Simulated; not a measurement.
Calculated with an electronic-structure code (gas phase, PBE0-D4/def2-TZVP geometries, no zero-point term in ΔE). CCSD(T)/CBS is the MP2 limit (def2-TZVPP, def2-QZVPP) plus CCSD(T) − MP2 in def2-TZVPP, frozen cores. This one scheme is used for every species. DFT in def2-TZVPP. HSE06 is defined as in plane-wave codes. def2 core potentials past Kr. For Sn outer-core shells are correlated without core-valence functions, which leaves a few kJ/mol of doubt a bond. One conformer a species, not always the lowest.

Consider the redistribution: `[Cl][Sn][Cl]` + `CS[Si](F)(F)Cl` → `C[S][Sn][Cl]` + `F[Si](F)(Cl)Cl`.

(1) Is it downhill or uphill in electronic energy at CCSD(T)/CBS, and by how much? (Estimate.)

(2) What do these levels give: r2SCAN-D4, PBE0-D4, PBE, HSE06, CCSD/def2-TZVPP, CCSD/CBS(def2)? (An estimate is asked.)

Largest T1 diagnostic among the species: 0.015.

## Answers

(1) Computed: Nearly level: ΔE = -1.4 kJ/mol.

(2) The program gave: r2SCAN-D4 -0.6, PBE0-D4 1.1, PBE 0.8, HSE06 1.3, CCSD/def2-TZVPP -0.6, CCSD/CBS(def2) 1.5 kJ/mol.

In def2-TZVPP, CCSD(T) changes the Hartree–Fock value by −12.6 kJ/mol (the triples alone add −2.9 kJ/mol) and MP2 changes it by −14.6 kJ/mol. Leaving LDA and LC-ωPBE aside and taking each functional with its dispersion term where it has one, the values, not all of them listed here, spread over 7.9 kJ/mol, from PBE-QIDH to ωB97X-V. LDA lies −8.0 kJ/mol from PBE without D4. At CCSD(T), def2-SVP lies −3.9 kJ/mol from the extrapolated value and def2-TZVPP −2.0 kJ/mol.

Wall-clock times of runs on species here (3 to 9 atoms): PBE0-D4/def2-TZVPP single point (4 runs), 1.5 to 7.5 s each on 2 to 4 threads; PBE0-D4/def2-TZVP relaxation (4 runs), 6.5 to 57 s each on 2 to 4 threads, plus one NVIDIA H100 GPU for one of the runs. They ran on AMD EPYC 7R13 or Arm Neoverse V1 (where recorded). Some hosts and some GPUs were shared, and the program was a development build.
